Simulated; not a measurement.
C₂H₈BFSi, SMILES `CB(F)C[SiH3]` from Hartree–Fock to CCSD(T)

```xyz
13

C    -0.9715   -1.6302   -0.5333
B    -0.7750   -0.4757    0.5012
F    -1.8655   -0.0183    1.1289
C     0.5834    0.1935    0.8506
Si    0.9499    1.6236   -0.3180
H    -1.0210   -2.5787    0.0173
H    -0.1512   -1.7185   -1.2477
H    -1.9161   -1.5394   -1.0751
H     1.4189   -0.5045    0.7379
H     0.5884    0.6049    1.8645
H     1.0067    1.1387   -1.7235
H    -0.1070    2.6640   -0.2220
H     2.2599    2.2406    0.0190
```

Charge 0, multiplicity 1. Geometry: relaxed with PBE0-D4/def2-TZVP. It is one conformer, not always the lowest. Frozen core, restricted reference, the Gaussian-basis code of the program. CBS rows extrapolate triple and quadruple zeta; past MP2 they add the triple-zeta difference.

```tsv
basis	HF (Eh)	MP2 corr.
def2-SVP	-493.28681	-0.65598
def2-TZVPP	-493.62828	-0.82696
def2-QZVPP	-493.64663	-0.88868
```

Problem. Estimate the CCSD correlation energy and the (T) correction in each basis where they were run (hartree).

Solution. 
```csv
basis,CCSD corr.,(T)
def2-SVP,-0.71639,-0.01787
def2-TZVPP,-0.88009,-0.03051
CBS(def2),-0.98752,as TZ
```

Wall-clock times of runs on this molecule (13 atoms): PBE0-D4/def2-SVP single point, 0.6 s; CCSD(T)/def2-SVP single point, 2.5 s; CCSD(T)/def2-TZVPP single point, 52 s; PBE0-D4/def2-TZVP vibrational analysis, 99 s. They ran on 4 threads of Intel Xeon 6975P-C. The hosts were shared with other jobs. The program was a development build.
